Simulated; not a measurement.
Reactions of `COC#C[SiH3]`.

Calculated with an electronic-structure code (gas phase, PBE0-D4/def2-TZVP geometries, no zero-point term in ΔE). CCSD(T)/CBS is the MP2 limit (def2-TZVPP, def2-QZVPP) plus CCSD(T) − MP2 in def2-TZVPP, frozen cores. This one scheme is used for every species. For Ge outer-core shells are correlated without core-valence functions, which leaves a few kJ/mol of doubt a bond. Scalar relativity is left out up to krypton. One conformer a species, not always the lowest.

```csv
reaction,CCSD/CBS(def2) (eV),CCSD(T)/CBS(def2) (eV)
`COC#C[SiH3]` + `OB(S)S` → `[SiH3]OB(S)S` + `C#COC`,-0.48,-0.45
`COC#C[SiH3]` + `CSC` → `CS[SiH3]` + `CC#COC`,-0.28,-0.27
`COC#C[SiH3]` + `B[Si](C)(C)F` → `B[Si](C)(F)[SiH3]` + `CC#COC`,0.86,0.86
`COC#C[SiH3]` + `[OH][GeH3]` → `[SiH3]C#C[O][GeH3]` + CH₃OH,-0.06,-0.06
`COC#C[SiH3]` + `[CH3][Al]([OH])[SiH3]` → `[CH3][Al]([SiH3])[O][SiH3]` + `C#COC`,-0.68,-0.64
`COC#C[SiH3]` + `[F][GeH2][AlH2]` → `[F][GeH]([AlH2])[SiH3]` + `C#COC`,0.27,0.27
`COC#C[SiH3]` + `O[SiH2]O` → `O[SiH](O)[SiH3]` + `C#COC`,0.59,0.59
`COC#C[SiH3]` + `B[SiH](O)[SiH3]` → `B[SiH]([SiH3])O[SiH3]` + `C#COC`,-0.64,-0.60
`COC#C[SiH3]` + `OC(O)Cl` → `COC(O)Cl` + `OC#C[SiH3]`,0.03,0.03
`COC#C[SiH3]` + `[OH][AlH][SiH3]` → `[SiH3][O][AlH][SiH3]` + `C#COC`,-0.67,-0.63
```

Largest T1 diagnostic: 0.014, for `[OH][AlH][SiH3]`.

Wall times of runs on species here (6 to 14 atoms): PBE0-D4/def2-TZVPP single point (25 runs), 0.4 to 7.5 s each on 2 to 4 threads; PBE0-D4/def2-TZVP vibrational analysis (15 runs), 11 s to 2.7 min each on 2 to 4 threads, plus one NVIDIA H100 GPU for one of the runs. They ran on various AMD EPYC, Arm Neoverse and Intel Xeon processors (where recorded). Some hosts and some GPUs were shared, and the program was a development build.
